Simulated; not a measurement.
Question: Coulomb parameter of the 5f shell of the berkelium ion Bk2+ in the model configuration [Rn] 5f8 7s1, as a second difference U = [E(n + 1) + E(n - 1) - 2 E(n)] / (1)^2 with all orbitals relaxed. "Bare": the charge of the atom changes with n. "Screened": the 7s shell takes up the change at fixed total charge, which measures U(5f,5f) + U(7s,7s) - 2 U(5f,7s). All-electron calculation, scalar-relativistic Kohn-Sham, r2SCAN, spin-unpolarised, spherical densities, finite nucleus; meta-GGA in the generalised Kohn-Sham scheme; Fermi nuclear charge, rms radius 5.82 fm (estimated from 0.836 A^(1/3) + 0.57 fm). Program: a radial shooting solver on a logarithmic mesh with Libxc functionals. Estimate both.

Answer: U(bare) = 14.119 eV, U(screened by 7s) = 3.896 eV, against the Slater integral F0(5f,5f) = 21.299 eV with frozen orbitals.

Timing: 5 timed runs behind this needed 0.17 to 0.19 s of wall time each (median 0.18 s), on one thread (processor not recorded).
